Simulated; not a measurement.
Computed with an electronic-structure code on PBE0-D4/def2-TZVP structures; ΔE is electronic, products minus reactants. CBS: MP2 limit from def2 TZ/QZ plus the TZ coupled-cluster correction, frozen cores. Functionals use def2-TZVPP. B3LYP here is the variant with VWN-RPA as its local correlation; programs differ in this. HSE06 is defined as in plane-wave codes. For Ge outer-core shells are correlated without core-valence functions, which leaves a few kJ/mol of doubt a bond. Scalar relativity is left out up to krypton. One conformer a species, not always the lowest. Close contacts that the SMILES don't draw, and that count in the energies: S···Al 2.52 Å in `[CH3][Al]([CH3])[CH2]S`; S···Al 2.50 Å in `[CH3][AlH][CH2]S`.

Consider the substitution at a C–Al bond: `[CH3][Al]([CH3])[CH2]S` + `[NH2][Ge][OH]` → `C[O][Ge][NH2]` + `[CH3][AlH][CH2]S`.

```json
{"level": "BLYP-D4", "ΔE (kJ/mol)": "83.8"}
{"level": "HSE06-D4", "ΔE (kJ/mol)": "89.6"}
{"level": "BHLYP-D4", "ΔE (kJ/mol)": "85.4"}
{"level": "BLYP", "ΔE (kJ/mol)": "82.2"}
{"level": "B3LYP", "ΔE (kJ/mol)": "83.9"}
{"level": "CAM-B3LYP", "ΔE (kJ/mol)": "83.5"}
{"level": "MP2/def2-TZVPP", "ΔE (kJ/mol)": "95.4"}
{"level": "CCSD/CBS(def2)", "ΔE (kJ/mol)": "91.9"}
```

Question: What does CCSD(T)/CBS give? (Estimate.)

Answer: The calculation gave: +92.5 kJ/mol. The listed levels differ from it by -8.7, -2.9, -7.1, -10.3, -8.6, -9.0, 2.9, -0.6 kJ/mol.

Question: What do rigid-rotor, harmonic-oscillator terms from PBE0-D4/def2-TZVP frequencies (298.15 K, 1 bar) make of the CCSD(T)/CBS value? (Estimate.)

Answer: the program gave: ΔZPE = -0.5 kJ/mol, ΔH = +90.6 kJ/mol, ΔS = -8 J/(mol·K), ΔG = +92.8 kJ/mol.

Largest T1 diagnostic among the species: 0.014.

At CCSD(T), def2-SVP lies −25.4 kJ/mol from the extrapolated value and def2-TZVPP −3.3 kJ/mol. In def2-TZVPP, CCSD(T) changes the Hartree–Fock value by +13.1 kJ/mol (the triples alone add +0.6 kJ/mol) and MP2 changes it by +19.4 kJ/mol. Leaving LDA and LC-ωPBE aside and taking each functional with its dispersion term where it has one, the values, not all of them listed here, spread over 11.8 kJ/mol, from B97M-V to ωB97M-V.

CCSD(T)/CBS has its own doubt, a few kJ/mol and more with outer-core shells, so smaller differences from it don't rank the levels.

Wall times of runs on species here (6 to 14 atoms): BLYP-D4/def2-TZVPP single point (4 runs), 0.8 to 3.5 s each; PBE0-D4/def2-TZVPP single point (4 runs), 1.1 to 5 s each; CCSD(T)/def2-SVP single point (4 runs), 1.2 to 7.5 s each; B97M-V/def2-TZVPP single point (4 runs), 3 to 16 s each; PBE0-D4/def2-TZVP relaxation (4 runs), 8 to 55 s each; CCSD(T)/def2-TZVPP single point (4 runs), 16 s to 14 min each. They ran on 2 to 4 threads of Arm Neoverse V1 or Arm Neoverse V2. The hosts were shared with other jobs. The program was a development build.
